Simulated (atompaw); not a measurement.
**Plane-wave convergence, PAW (atompaw) potential for Br**

```
Element                 : bromine
Generator               : atompaw 4.2.0.5
Type                    : PAW
Functional              : PBEsol
Relativity              : scalar-relativistic
Frozen core             : [Ar] 3d10
Valence charge          : 7
Reference configuration : 4s1 4p6
Partial waves           : 4s (bound): rc 1.45 bohr; 4s channel at 3.45 Ry: rc 1.45 bohr; 4p (bound): rc 1.80 bohr; 4p channel at -0.2 Ry: rc 1.80 bohr; 4d channel at 0.35 Ry: rc 1.80 bohr; 4d channel at 1.25 Ry: rc 1.60 bohr
Local potential         : bessel scheme, radius 1.50 bohr
Core correction         : smooth core density matched at 1.70 bohr
Augmentation charge     : besselshape compensation charge, radius 1.70 bohr; PAW radius 1.80 bohr; waves and projectors: custom rrkj gramschmidtortho
```

The pseudo-atom Hamiltonian at the reference potential is diagonalised in spherical Bessel functions j_l(qr) that vanish at 20 bohr, with q² up to the cutoff. All-electron valence levels (Ry): 4s -1.5381, 4p -0.6213.

Task: How do the lowest levels (Ry) of each channel move with the cutoff, and are there ghosts?

Result:

| cutoff (Ry) | s #1 | p #1 | p #2 | d #1 | f #1 | f #2 | Σ f·Δε (mRy) |
| --- | --- | --- | --- | --- | --- | --- | --- |
| 8 | -1.4952 | -0.5858 | 0.0334 | 0.0717 | 0.1180 | 0.2518 | 256.2 |
| 12 | -1.5225 | -0.6136 | 0.0327 | 0.0716 | 0.1180 | 0.2518 | 62.1 |
| 18 | -1.5366 | -0.6204 | 0.0326 | 0.0716 | 0.1180 | 0.2518 | 7.4 |
| 21 | -1.5374 | -0.6210 | 0.0326 | 0.0716 | 0.1180 | 0.2518 | 3.1 |
| 30 | -1.5375 | -0.6213 | 0.0326 | 0.0716 | 0.1180 | 0.2518 | 0.9 |
| 40 | -1.5380 | -0.6213 | 0.0326 | 0.0716 | 0.1180 | 0.2518 | 0.4 |
| 400 | -1.5381 | -0.6214 | 0.0326 | 0.0716 | 0.1180 | 0.2518 | 0.0 |

Result: no extra level below or beside the all-electron valence levels (s, p, d, f tested); 10 mRy is reached at 18 Ry and 1 mRy at 30 Ry.

Run time: the atompaw run behind this needed 3.7 s of wall time on one thread (processor not recorded).
